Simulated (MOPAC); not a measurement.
MOPAC input (PM6):

```
PM6 FORCE THERMO(298,298) PRECISE LET CHARGE=1 GEO-OK AUX(PRECISION=9) THREADS=1
HZn

Zn    0.00000000 1    0.00000000 1   -0.12725763 1
H     0.00000000 1    0.00000000 1    1.56611720 1
```

Output:

```
 *******************************************************************************
 **                                                                           **
 **                              MOPAC v23.2.5                                **
 **                                                                           **
 *******************************************************************************
 ** MOPAC's Digital Object Identifier: https://doi.org/10.5281/zenodo.6511958 **
 **                                                                           **
 ** Please cite the open-source release paper for use of this MOPAC version:  **
 ** J. E. Moussa and J. J. P. Stewart (2026)                                  **
 ** MOPAC: An open-source semiempirical molecular orbital program             **
 ** J. Open Source Softw., 11(119), 8025, https://doi.org/10.21105/joss.08025 **
 *******************************************************************************

                              PM6 CALCULATION RESULTS

 *******************************************************************************
 *  PM6        - The PM6 Hamiltonian to be used
 *  GEO-OK     - OVERRIDE INTERATOMIC DISTANCE AND OTHER SAFETY CHECKS
 *
 *
 *
 *                 CHARGE ON SYSTEM = +1
 *
 *
 *
 *  LET        - OVERRIDE SOME SAFETY CHECKS
 *  PRECISE    - TIGHTER CRITERIA TO BE USED
 *  FORCE      - FORCE CALCULATION SPECIFIED
 *  AUX        - OUTPUT AUXILIARY INFORMATION
 *  THERMO     - THERMODYNAMIC QUANTITIES TO BE CALCULATED
 *******************************************************************************
PM6 FORCE THERMO(298,298) PRECISE LET CHARGE=1 GEO-OK AUX(PRECISION=9) THREADS=1
 HZn

   ATOM   CHEMICAL          X               Y               Z
  NUMBER   SYMBOL      (ANGSTROMS)     (ANGSTROMS)     (ANGSTROMS)

     1      Zn          0.00000000  *   0.00000000  *  -0.12725763  *
     2       H          0.00000000  *   0.00000000  *   1.56611720  *

          CARTESIAN COORDINATES

    NO.       ATOM           X           Y           Z

     1        Zn          0.0000      0.0000     -0.1273
     2         H          0.0000      0.0000      1.5661

 General Reference for PM6:
 "Optimization of Parameters for Semiempirical Methods V: Modification of NDDO Approximations
 and Application to 70 Elements", J. J. P. Stewart, J. Mol. Mod., 13, 1173-1213 (2007)
 URL: https://link.springer.com/article/10.1007/s00894-007-0233-4

           Empirical Formula: H Zn  =     2 atoms

      MOLECULAR POINT GROUP   :   C*v

      RHF CALCULATION, NO. OF DOUBLY OCCUPIED LEVELS = 1

          HEAT OF FORMATION =     212.006956 KCALS/MOLE

          CARTESIAN COORDINATE DERIVATIVES

   NUMBER  ATOM         X            Y            Z

     1      Zn     -0.001528     0.000000     0.000000
     2       H      0.001528     0.000000     0.000000

 DIPOLE           X         Y         Z       TOTAL
 POINT-CHG.     2.118     0.000    -0.000     2.118
 HYBRID        -1.956     0.000     0.000     1.956
 SUM            0.163     0.000    -0.000     0.163

          GRADIENT NORM =   0.00216

          MOLECULAR WEIGHT =   66.39

          ROTATIONAL CONSTANTS IN CM(-1)

          A =    0.00000000   B =    5.92266087   C =    5.92266087

           PRINCIPAL MOMENTS OF INERTIA IN UNITS OF 10**(-40)*GRAM-CM**2

          A =        0.0000   B =        4.7264   C =        4.7264

          ORIENTATION OF MOLECULE IN FORCE CALCULATION

    NO.       ATOM         X         Y         Z

     1         Zn      -0.0257    0.0000    0.0000
     2          H       1.6677    0.0000   -0.0000

    FIRST DERIVATIVES WILL BE USED IN THE CALCULATION OF SECOND DERIVATIVES

    FOR POINT-GROUP C*v  THERE ARE  84 UNIQUE SYMMETRY FUNCTIONS.

(To convert to Hartree/Bohr^2, multiply by (10^(-21) x N x a0^2)/(4.184 x 627.51) =  0.0642)

           FORCE MATRIX IN MILLIDYNES/ANGSTROM

                 Zn  1       H  2
 ------------------------------
    Zn    1   2.601890
     H    2   2.601888   2.601886

          HEAT OF FORMATION =     212.006956 KCALS/MOLE

          ZERO POINT ENERGY       3.015 KCAL/MOL

           NORMAL COORDINATE ANALYSIS (Total motion = 1 Angstrom)

   Root No.       1

                 1 Sig

                2109.3

           1   -0.0152
           2    0.0000
           3    0.0000
           4    0.9848
           5   -0.0000
           6   -0.0000

           MASS-WEIGHTED COORDINATE ANALYSIS (NORMAL COORDINATES)

   Root No.       1

                 1 Sig

                2109.3

           1   -0.1232
           2    0.0000
           3    0.0000
           4    0.9924
           5   -0.0000
           6   -0.0000

          DESCRIPTION OF VIBRATIONS

 VIBRATION          1    1Sig        ATOM PAIR     ENERGY CONTRIBUTION    RADIAL
 FREQUENCY          2109.27         Zn1 -- H 2        +100.0% (100.0%)    100.0%
 TRANSITION DIPOLE   1.6507
 TRAVEL (Ang.)       0.1795
 REDUCED MASS        0.9926
 EFFECTIVE MASS      1.2353
 FORCE CONSTANT      2.6019

      SYMMETRY NUMBER FOR POINT-GROUP C*v =  1

          SYSTEM IS A GROUND STATE

 HZn

          MOLECULE IS LINEAR

          THERE ARE  1 GENUINE VIBRATIONS IN THIS SYSTEM
          THIS THERMODYNAMICS CALCULATION IS LIMITED TO
          MOLECULES WHICH HAVE NO INTERNAL ROTATIONS

                    CALCULATED THERMODYNAMIC PROPERTIES
                                          *
   TEMP. (K)   PARTITION FUNCTION   H.O.F.    ENTHALPY  HEAT CAPACITY ENTROPY
                                   KCAL/MOL   CAL/MOLE    CAL/K/MOL  CAL/K/MOL

 298.00  VIB.     0.1000D+01                     0.2278     0.0078     0.0008
         ROT.     0.3497D+02                   592.1869     1.9872     9.0508
         INT.     0.3497D+02                   592.4147     1.9950     9.0516
         TRA.     0.5229D+27                  1480.4672     4.9680    38.4947
         TOT.                      212.007    2072.8819     6.9630    47.5462

   *: NOTE: HEATS OF FORMATION ARE RELATIVE TO THE
            ELEMENTS IN THEIR STANDARD STATE AT 298K
              (=  Standard Enthalpy of Formation).

            Hvib:  Zero-point energy is not included.
                   frequencies of less than zero cm-1 are not included.
            Hrot = (3/2)RT
            Htra = (3/2)RT + pV = (5/2)RT

            Heat capacity is Cp, not Cv

          For more information, see: HTTP://OpenMOPAC.net/Manual/thermochemistry.html

           FORCE CONSTANT IN CARTESIAN COORDINATES (Millidynes/A)

    ATOM   CHEMICAL       X               Y               Z
   NUMBER   SYMBOL  FORCE CONSTANT  FORCE CONSTANT  FORCE CONSTANT

      1      Zn        2.601888        0.000006        0.000006
      2       H        2.601888        0.000006        0.000006

 **********************
 *                    *
 * JOB ENDED NORMALLY *
 *                    *
 **********************

 == MOPAC DONE ==
```

The dipole moment of an ion depends on the origin.
